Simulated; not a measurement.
Task: Isoelectronic series with 19 electrons, each ion in its NIST ground configuration. Calculated with a radial shooting solver on a logarithmic mesh with Libxc functionals: Dirac Kohn-Sham, PBE, spin-unpolarised, spherical densities, point nucleus; open shells are shared between the two j in proportion to 2j + 1. Total energies (hartree) and mean radii <r> (bohr):

ion,configuration,E (hartree),3p3/2,3p1/2,3s1/2,2p3/2
K,[Ar] 4s1,-602.08996,1.438,1.429,1.269,0.3513
Cr5+,[Ar] 3d1,-1044.27973,0.8968,0.8901,0.8610,0.2607
Se15+,[Ar] 3d1,-2319.95352,0.5136,0.5069,0.5163,0.1714
Ru25+,[Ar] 3d1,-4132.53803,0.3611,0.3534,0.3667,0.1273
In30+,[Ar] 3d1,-5248.79946,0.3142,0.3059,0.3193,0.1126
Xe35+,[Ar] 3d1,-6511.15086,0.2780,0.2691,0.2821,0.1009
Pr40+,[Ar] 3d1,-7925.3105,0.2491,0.2394,0.2520,0.09138
Gd45+,[Ar] 3d1,-9498.1061,0.2255,0.2151,0.2271,0.08341
Tm50+,[Ar] 3d1,-11237.7087,0.2058,0.1946,0.2061,0.07667
W55+,[Ar] 3d1,-13153.9459,0.1891,0.1771,0.1881,0.07088
Au60+,[Ar] 3d1,-15258.7320,0.1748,0.1619,0.1724,0.06585
Po65+,[Ar] 3d1,-17566.6666,0.1623,0.1485,0.1585,0.06145
Ac70+,[Ar] 3d1,-20095.8938,0.1514,0.1366,0.1462,0.05755
Pu75+,[Ar] 3d1,-22869.3719,0.1418,0.1259,0.1350,0.05407
Es80+,[Ar] 3d1,-25916.8251,0.1331,0.1161,0.1249,0.05095
Rf85+,[Ar] 3d1,-29277.8851,0.1254,0.1071,0.1155,0.04814

Estimate the row of Cu10+ ([Ar] 3d1).

Result: E (hartree) -1616.38316; 3p3/2 0.6519; 3p1/2 0.6455; 3s1/2 0.6459; 2p3/2 0.2070.

Time and hardware: 17 timed runs behind this needed 0.06 to 0.07 s of wall time each (median 0.07 s), on one thread (processor not recorded).
